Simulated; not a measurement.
Consider the ligand exchange at the In–Cl bond: `C[CH2][InH][Cl]` + NH₃ → `C[CH2][InH][NH2]` + HCl.

Isolated molecules relaxed with PBE0-D4/def2-TZVP; ΔE leaves out vibrations. CCSD(T)/CBS is the MP2 limit (def2-TZVPP, def2-QZVPP) plus CCSD(T) − MP2 in def2-TZVPP, frozen cores. This one scheme is used for every species. Functionals use def2-TZVPP. def2 core potentials past Kr. For In outer-core shells are correlated without core-valence functions, which leaves a few kJ/mol of doubt a bond. One conformer a species, not always the lowest.

`C[CH2][InH][Cl]`:

Z-matrix (Å, degrees):
```
C
C 1 1.521
H 1 1.095 2 111.0
H 1 1.092 2 111.9 3 120.2
H 1 1.092 2 111.9 3 -120.2
In 2 2.148 1 113.9 3 179.9
H 2 1.094 1 111.6 3 -59.3
H 2 1.094 1 111.6 3 59.1
Cl 6 2.362 2 110.6 1 -0.4
H 6 1.711 2 138.4 1 179.6
```

NH₃:

Cartesian coordinates in Å:
```
N -0.042 0.256 -0.111
H 0.938 0.084 0.080
H -0.539 0.138 0.763
H -0.357 -0.478 -0.733
```

`C[CH2][InH][NH2]`:

Z-matrix (Å, degrees):
```
C
C 1 1.523
H 1 1.093 2 111.8
H 1 1.093 2 111.8 3 -119.9
H 1 1.095 2 111.7 3 120.0
In 2 2.157 1 113.4 3 60.0
H 2 1.094 1 111.0 3 -178.7
H 2 1.094 1 111.0 3 -61.3
N 6 2.017 2 112.8 1 -0.6
H 6 1.717 2 133.0 1 179.4
H 9 1.006 6 124.3 2 -0.1
H 9 1.006 6 124.7 2 179.9
```

HCl:

Cartesian coordinates in Å:
```
Cl -0.024 0.560 0.308
H 0.024 -0.560 -0.308
```

```
             level  ΔE (kJ/mol)
         r2SCAN-D4        125.9
      CAM-B3LYP-D4        120.3
              PBE0        126.1
           r2SCANh        127.5
         CAM-B3LYP        120.5
RPA@PBE/def2-TZVPP        110.4
     HF/def2-TZVPP        140.8
      HF/CBS(def2)        140.2
```

(1) What does CCSD(T)/CBS give? (Estimate.)

Largest T1 diagnostic among the species: 0.014.

## Answers

(1) The calculation gave: +118.5 kJ/mol. The listed levels differ from it by 7.4, 1.8, 7.6, 9.0, 2.0, -8.1, 22.3, 21.7 kJ/mol.

In def2-TZVPP, CCSD(T) changes the Hartree–Fock value by −25.0 kJ/mol (the triples alone add −2.3 kJ/mol) and MP2 changes it by −23.6 kJ/mol. From PBE to PBE0 (25 % exact exchange), in def2-TZVPP and without D4, ΔE moves by +5.6 kJ/mol.

CCSD(T)/CBS has its own doubt, a few kJ/mol and more with outer-core shells, so smaller differences from it don't rank the levels.

Wall-clock times of runs on species here (2 to 12 atoms): PBE0-D4/def2-TZVPP single point (4 runs), 0.2 to 1.6 s each on 2 to 4 threads; B3LYP-D4/def2-TZVPP single point (4 runs), 0.25 to 2.6 s each on 2 to 4 threads; r2SCAN-D4/def2-TZVPP single point (4 runs), 0.6 to 2.2 s each on 2 to 4 threads; PBE0-D4/def2-TZVP relaxation (4 runs), 0.65 to 40 s each on 2 to 4 threads; MP2/def2-QZVPP single point (2 runs), 11 to 16 s each on 4 threads; PBE0-D4/def2-TZVP vibrational analysis (4 runs), 1.5 to 89 s each on 2 to 4 threads. They ran on various AMD EPYC and Intel Xeon processors (where recorded). Some hosts were shared, and the program was a development build.
